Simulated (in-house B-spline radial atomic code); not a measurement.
Ionisation energies with and without relativity, with size and susceptibility from the Dirac run. Dirac energy differences include first-order Breit, QED and recoil terms. NIST's values go from ground level to ground level; the uncertainty of those that are theory runs from under 0.1 % in few-electron ions to several per cent in heavy many-electron ones. Computed with a radial B-spline atomic code at the basis-set limit: non-relativistic Hartree-Fock and Dirac-Hartree-Fock, averages of the configuration (point nuclei without relativity, finite nuclei with it).

```tsv
ion	configuration	configuration after	ionisation non-relativistic (eV)	ionisation Dirac Breit and QED (eV)	tabulated value (eV)	tabulated kind	radius at density 0.001 (bohr)	diamagnetic susceptibility (10⁻⁶ cm³/mol)
Mg3+	[He] 2s2 2p5	[He] 2s2 2p4	109.99	109.97	109.2654	semi-empirical	2.011	-2.9046
Cl3+	[Ne] 3s2 3p2	[Ne] 3s2 3p1	?	?	?	semi-empirical	?	?
Ti3+	[Ar] 3d1	[Ne] 3s2 3p6	42.41	42.21	43.26717	measured	2.759	-10.24
Cr3+	[Ar] 3d3	[Ar] 3d2	47.02	46.77	49.16	semi-empirical	2.747	-10.435
Sb3+	[Kr] 4d10 5s2	[Kr] 4d10 5s1	40.15	41.62	43.804	measured	3.495	-23.979
Lu3+	[Xe] 4f14	[Xe] 4f13	?	?	?	semi-empirical	?	?
Cm3+	[Rn] 5f7	[Rn] 5f6	43.35	35.05	37.7	semi-empirical	3.44	-39.691
Db3+	[Rn] 5f14 6d2	[Rn] 5f14 6d1	33.40	31.46	33	tabulated theory	3.605	-39.769
```

**Question.** Fill in the row of Cl3+.

**Answer.** ionisation non-relativistic (eV): 51.45; ionisation Dirac Breit and QED (eV): 51.44; tabulated value (eV): 53.24; radius at density 0.001 (bohr): 3.059; diamagnetic susceptibility (10⁻⁶ cm³/mol): -9.1835.

**Question.** Fill in the row of Lu3+.

**Answer.** ionisation non-relativistic (eV): 48.18; ionisation Dirac Breit and QED (eV): 41.91; tabulated value (eV): 45.249; radius at density 0.001 (bohr): 3.037; diamagnetic susceptibility (10⁻⁶ cm³/mol): -25.004.

Timing: 32 timed runs behind this needed 0.03 to 2.3 s of wall time each (median 0.47 s), on one thread (processor not recorded).
